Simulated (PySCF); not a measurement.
Input for PySCF:
```python
from pyscf import gto, scf

mol = gto.M(
    atom='''
C     1.166400    0.054900   -0.080300
O    -0.035400    0.252900   -0.778300
C    -1.170100   -0.028400   -0.001100
H     1.269100   -0.987300    0.248000
H     1.227500    0.706800    0.800500
H     1.971500    0.299500   -0.769600
H    -1.176000   -1.074500    0.331000
H    -2.035400    0.156600   -0.633700
H    -1.217600    0.619600    0.883400
''',
    basis='6-31g*',
    charge=0,
    spin=2,
    verbose=4,
)

mf = scf.UHF(mol)
mf.kernel()
```

### Question
What does this run give for the number of basis functions, dipole moment, Mulliken (on the basis functions themselves) charges in atom order?

### Answer

```
Property                                                                                                                                        Value
------------------------------------------------------------------  ---------------------------------------------------------------------------------
number of basis functions                                                                                                                          54
dipole moment                                                                                                                                  0.26 D
Mulliken (on the basis functions themselves) charges in atom order  C1 -0.54, O2 0.04, C3 -0.54, H4 0.17, H5 0.17, H6 0.18, H7 0.17, H8 0.18, H9 0.17
```

These values belong to a triplet of dimethyl ether (`spin=2`), an excited state: the ground state is a closed-shell singlet, so the dipole moment and charges aren't those of the ordinary molecule. The lowest triplet has Rydberg character, which 6-31G* describes poorly for want of diffuse functions. The SCF solution isn't shown to be the lowest triplet either.
